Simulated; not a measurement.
Relaxation of ReN (multiplicity 3). Method: CAM-B3LYP/def2-TZVP with def2 ECPs, unrestricted.

Input:
```yaml
crystal:
  periodic: [false, false, false]
  atoms:
    - { symbol: Re, position_ang: [0.011, -0.0114, -1.0905] }
    - { symbol: N, position_ang: [-0.011, 0.0114, 1.0905] }
basis:
  gaussian: { orbitals: def2-TZVP }
hamiltonian:
  xc: cam_b3lyp
magnetization:
  spin_polarized: true
  initial_magnetization: 2
relax:
  f_tol: 0.004
  max_steps: 150
  escape_saddle: false
```

Output:

```
[...]
integrals: 0.02 GiB planned
532 factors; their error is unknown
integrals: 0.05 GiB planned
137 factors; integrals over basis functions are off by at most 3.1e-5 eV
mean field: 0.23 GiB planned
mean field evaluation 1: about -3592.6115 eV, gradient 6.3e1 eV
mean field evaluation 2: about -3390.6610 eV, gradient 1.6e2 eV
mean field evaluation 4: about -3609.5343 eV, gradient 1.9e1 eV
mean field evaluation 8: about -3611.0084 eV, gradient 6.2e0 eV
mean field evaluation 16: about -3613.0102 eV, gradient 2.2e-5 eV
mean field evaluation 32: about -3599.5524 eV, gradient 1.8e2 eV
mean field evaluation 64: about -3612.9178 eV, gradient 1.7e0 eV
mean field evaluation 96: about -3610.5475 eV, gradient 4.0e-1 eV
mean field evaluation 128: about -3613.0102 eV, gradient 8.9e-4 eV
mean field -3613.01021182 eV, -132.7756762979 hartree, gradient 2.1e-5 eV, S^2 3.803126; 8 other end points of the search recorded, 0 dependent functions left out
the calculation of the forces begins
reference -3613.01029796 eV, -132.7756794638 hartree; 12, 10 occupied and 59, 61 virtual orbitals, 532 factors
relax step   1: F+E_penalty+E_count = -3613.01021182 eV  Δ(F+E_penalty+E_count) = +0.000e0 eV  max|allowed force component| = 4.704e0 eV/Å  Δτ_max = 0.0000 Å  (347 SCF iters, accepted)
these checks for a lower state are left out or cut short: starts, cluster_reference, orbital_swaps, neighbouring_geometries, increment
integrals: 0.02 GiB planned
532 factors; their error is unknown
integrals: 0.05 GiB planned
137 factors; integrals over basis functions are off by at most 2.2e-5 eV
mean field: 0.24 GiB planned
mean field evaluation 160: about -3615.3131 eV, gradient 3.0e-1 eV
mean field -3615.32634250 eV, -132.8607925306 hartree, gradient 1.9e-5 eV, S^2 2.393242; 1 other end points of the search recorded, 0 dependent functions left out
the calculation of the forces begins
reference -3615.32642890 eV, -132.8607957058 hartree; 12, 10 occupied and 59, 61 virtual orbitals, 532 factors
relax step   2: F+E_penalty+E_count = -3615.32634250 eV  Δ(F+E_penalty+E_count) = -2.316e0 eV  max|allowed force component| = 6.434e0 eV/Å  Δτ_max = 0.1950 Å  (86 SCF iters, accepted)
these checks for a lower state are left out or cut short: starts, cluster_reference, orbital_swaps, neighbouring_geometries, increment
integrals: 0.02 GiB planned
532 factors; their error is unknown
integrals: 0.05 GiB planned
137 factors; integrals over basis functions are off by at most 1.6e-5 eV
mean field: 0.24 GiB planned
mean field -3613.44230829 eV, -132.7915555507 hartree, gradient 1.6e-5 eV, S^2 2.017252; 0 other end points of the search recorded, 0 dependent functions left out
the calculation of the forces begins
reference -3613.44239310 eV, -132.7915586673 hartree; 12, 10 occupied and 59, 61 virtual orbitals, 532 factors
relax step   3: F+E_penalty+E_count = -3613.44230829 eV  Δ(F+E_penalty+E_count) = +1.884e0 eV  max|allowed force component| = 2.814e1 eV/Å  Δτ_max = 0.1950 Å  (53 SCF iters, rejected (line search))
these checks for a lower state are left out or cut short: starts, cluster_reference, orbital_swaps, neighbouring_geometries, increment
integrals: 0.02 GiB planned
532 factors; their error is unknown
integrals: 0.05 GiB planned
137 factors; integrals over basis functions are off by at most 1.6e-5 eV
mean field: 0.24 GiB planned
mean field evaluation 192: about -3616.0161 eV, gradient 2.5e-5 eV
mean field -3616.01613676 eV, -132.8861420023 hartree, gradient 2.5e-5 eV, S^2 2.069210; 0 other end points of the search recorded, 0 dependent functions left out
the calculation of the forces begins
reference -3616.01622235 eV, -132.8861451477 hartree; 12, 10 occupied and 59, 61 virtual orbitals, 532 factors
relax step   4: F+E_penalty+E_count = -3616.01613676 eV  Δ(F+E_penalty+E_count) = -6.898e-1 eV  max|allowed force component| = 4.441e-1 eV/Å  Δτ_max = 0.0814 Å  (57 SCF iters, accepted)
these checks for a lower state are left out or cut short: starts, cluster_reference, orbital_swaps, neighbouring_geometries, increment
integrals: 0.02 GiB planned
532 factors; their error is unknown
integrals: 0.05 GiB planned
137 factors; integrals over basis functions are off by at most 1.6e-5 eV
mean field: 0.24 GiB planned
mean field -3616.01737505 eV, -132.8861875086 hartree, gradient 2.3e-5 eV, S^2 2.064053; 0 other end points of the search recorded, 0 dependent functions left out
the calculation of the forces begins
reference -3616.01746060 eV, -132.8861906523 hartree; 12, 10 occupied and 59, 61 virtual orbitals, 532 factors
relax step   5: F+E_penalty+E_count = -3616.01737505 eV  Δ(F+E_penalty+E_count) = -1.238e-3 eV  max|allowed force component| = 1.716e-1 eV/Å  Δτ_max = 0.0045 Å  (50 SCF iters, accepted)
these checks for a lower state are left out or cut short: starts, cluster_reference, orbital_swaps, neighbouring_geometries, increment
integrals: 0.02 GiB planned
532 factors; their error is unknown
integrals: 0.05 GiB planned
137 factors; integrals over basis functions are off by at most 1.6e-5 eV
mean field: 0.24 GiB planned
mean field -3616.01757960 eV, -132.8861950256 hartree, gradient 1.4e-5 eV, S^2 2.065600; 0 other end points of the search recorded, 0 dependent functions left out
the calculation of the forces begins
reference -3616.01766516 eV, -132.8861981698 hartree; 12, 10 occupied and 59, 61 virtual orbitals, 532 factors
relax step   6: F+E_penalty+E_count = -3616.01757960 eV  Δ(F+E_penalty+E_count) = -2.045e-4 eV  max|allowed force component| = 2.398e-2 eV/Å  Δτ_max = 0.0014 Å  (50 SCF iters, accepted)
these checks for a lower state are left out or cut short: starts, cluster_reference, orbital_swaps, neighbouring_geometries, increment
integrals: 0.02 GiB planned
532 factors; their error is unknown
integrals: 0.05 GiB planned
137 factors; integrals over basis functions are off by at most 1.6e-5 eV
mean field: 0.24 GiB planned
mean field -3616.01758372 eV, -132.8861951770 hartree, gradient 1.5e-5 eV, S^2 2.065407; 0 other end points of the search recorded, 0 dependent functions left out
the calculation of the forces begins
reference -3616.01766928 eV, -132.8861983212 hartree; 12, 10 occupied and 59, 61 virtual orbitals, 532 factors
relax step   7: F+E_penalty+E_count = -3616.01758372 eV  Δ(F+E_penalty+E_count) = -4.120e-6 eV  max|allowed force component| = 6.825e-5 eV/Å  Δτ_max = 0.0002 Å  (51 SCF iters, accepted)
integrals: 0.02 GiB planned
532 factors; their error is unknown
integrals: 0.05 GiB planned
137 factors; integrals over basis functions are off by at most 1.6e-5 eV
mean field: 0.24 GiB planned
mean field evaluation 224: about -3615.9344 eV, gradient 3.1e0 eV
mean field -3616.01758372 eV, -132.8861951770 hartree, gradient 1.6e-5 eV, S^2 2.065407; 3 other end points of the search recorded, 0 dependent functions left out
the calculation of the forces begins
reference -3616.01766928 eV, -132.8861983212 hartree; 12, 10 occupied and 59, 61 virtual orbitals, 532 factors
Total energy: -3616.01766928 eV, -132.8861983212 hartree
Atom 0 at     0.008180    -0.008477    -0.810896 Å, force    -0.000001     0.000001     0.000068 eV/Å
Atom 1 at    -0.008180     0.008477     0.810896 Å, force     0.000001    -0.000001    -0.000068 eV/Å
Dipole moment:     0.004977    -0.005158    -0.493398 e Å
```

Vibrations at the relaxed geometry, end of the output:

```
these checks for a lower state are left out or cut short: stability, starts, cluster_reference, orbital_swaps, neighbouring_geometries, increment
integrals: 0.02 GiB planned
532 factors; their error is unknown
integrals: 0.05 GiB planned
137 factors; integrals over basis functions are off by at most 1.6e-5 eV
mean field: 0.24 GiB planned
mean field evaluation 128: about -3616.0174 eV, gradient 2.1e-6 eV
mean field -3616.01736439 eV, -132.8861871167 hartree, gradient 2.1e-6 eV, S^2 2.064020; 0 other end points of the search recorded, 0 dependent functions left out
the calculation of the forces begins
reference -3616.01744993 eV, -132.8861902604 hartree; 12, 10 occupied and 59, 61 virtual orbitals, 532 factors
Total energy: -3616.01766928 eV, -132.8861983212 hartree
Atom 0 at     0.008180    -0.008477    -0.810896 Å, force    -0.000001     0.000001     0.000058 eV/Å
Atom 1 at    -0.008180     0.008477     0.810896 Å, force     0.000001    -0.000001    -0.000058 eV/Å
Dipole moment:     0.004977    -0.005158    -0.493397 e Å
Vibrations: 1207.94 cm⁻¹, zero-point energy 0.074883 eV
```

Outcome: the intended bonds are there; minimum. Spin–orbit coupling is left out, which matters for heavy atoms. No other multiplicity that converged ends lower. <S²> = 2.07. Bonds are judged by distance (1.2 times the sum of covalent radii, 1.32 for bridging hydrogen, 1.5 where pieces are held stiffly; atoms across a flat four-ring of two O, N, S or halogen bridges, and doubly bridged s-block atoms, are not joined).
